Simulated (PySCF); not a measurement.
# Correlation energy of Fe⁻ (iron, charge -1)

[Ar] 3d7 4s2, high-spin 4F determinant. Calculation: PySCF 2.14, in aug-cc-pwCVTZ; no relativity, point nucleus. Frozen: [Ar]; 9 electrons correlated.

```json
{"level": "CCSD", "correlation energy (mhartree)": "-270.75"}
{"level": "(T)", "correlation energy (mhartree)": "-17.44"}
{"level": "CCSD(T)", "correlation energy (mhartree)": "-288.19"}
```

Diagnostics: T1 = 0.090, D1 = 0.3581, largest double amplitude 0.093.

Is a single reference adequate?

Not fully. T1 exceeds 0.03, a sign that the reference determinant is poor.

Run time: the PySCF run behind this took 3.4 min of wall time on one thread of Arm Neoverse V1. The host was shared with other jobs, which can slow a run. Work shared with other runs, such as the integrals, isn't counted.
